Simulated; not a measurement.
In3P2Cl3. Total charge 0; singlet. Geometry PBE-D4/def2-SVP, basis def2-TZVP.

```xyz
8

In   -0.6266    1.2590   -1.8712
In    0.9094    1.9294    1.9229
In   -1.4552   -1.4886    1.5205
P     0.2494   -1.5303   -2.4646
P     0.0557   -2.6079   -0.8577
Cl    1.5575    2.1981   -0.7796
Cl    1.1049   -0.8515    1.9255
Cl   -1.7952    1.0918    0.6042
```

```csv
run,HOMO (eV),LUMO (eV)
A,-5.64,-3.89
B,-6.00,-4.13
C,-5.77,-4.04
D,-6.56,-3.56
```

In the def2 sets In takes a core potential; there is no spin–orbit coupling. Another isomer (singlet) lies 0.12 eV lower at PBE0-D4/def2-TZVP; other spin states weren't run for this one.

**Question.** The runs used BLYP, PBE, PBE0, r2SCAN. Estimate which is which.

**Answer.** A BLYP (0 % exact exchange); B r2SCAN (0 % exact exchange); C PBE (0 % exact exchange); D PBE0 (25 % exact exchange). Exact exchange lowers occupied and raises empty levels; among semilocal functionals meta-GGAs tend to open the gap a little, and such runs are hard to tell apart. The gap grows from 1.73 eV (PBE) to 3.00 eV (PBE0). The restricted singlet is unstable towards broken spin symmetry in Hartree–Fock (as tested in another run); at BLYP-D4/def2-TZVP, r2SCAN-D4/def2-TZVP, PBE-D4/def2-TZVP, PBE0-D4/def2-TZVP this wasn't settled.

Wall times with 8 atoms in the input: PBE-D4/def2-TZVP single point, 11 s; PBE0-D4/def2-TZVP single point, 11 s; BLYP-D4/def2-TZVP single point, 13 s; r2SCAN-D4/def2-TZVP single point, 15 s. They ran on one NVIDIA H100 GPU, with 2 threads of AMD EPYC 7R13. The times give a sense of scale, and aren't a controlled comparison. The hosts and some GPUs were shared with other jobs. The program was a development build.
